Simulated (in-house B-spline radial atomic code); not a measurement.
Ionisation energies along the 8-electron series, configuration [He] 2s2 2p4, as differences of self-consistent energies. NIST's values go from ground level to ground level; the uncertainty of those that are theory runs from under 0.1 % in few-electron ions to several per cent in heavy many-electron ones. Computed with an all-electron radial atomic-structure program (B-spline basis): non-relativistic Hartree-Fock, average of the configuration, point nuclei.

This level leaves out relativity, spin-orbit splitting included, which matters for heavy ions.

```csv
ion,configuration after,ionisation energy (eV),IE/(q+1)² (eV),-ε less Coulomb ΔSCF (eV),tabulated value (eV),computed minus tabulated (eV)
Ir69+,[He] 2s2 2p3,17542.4,3.5801,2.0821,17770,-228
Pt70+,[He] 2s2 2p3,18034.6,3.5776,2.0821,18280,-245
Au71+,[He] 2s2 2p3,18533.6,3.5751,2.0821,18790,-256
Hg72+,[He] 2s2 2p3,19039.4,3.5728,2.0821,19310,-271
Tl73+,[He] 2s2 2p3,19552.0,3.5705,2.0821,19840,-288
Pb74+,[He] 2s2 2p3,20071.3,3.5682,2.0821,20380,-309
Bi75+,[He] 2s2 2p3,20597.6,3.5661,2.0822,20920,-322
Po76+,[He] 2s2 2p3,21130.6,3.5639,2.0822,21470,-339
At77+,[He] 2s2 2p3,21670.4,3.5619,2.0822,22030,-360
```

Time and hardware: 18 timed runs behind this took 0.02 to 0.08 s of wall time each (median 0.04 s), on one thread (processor not recorded).
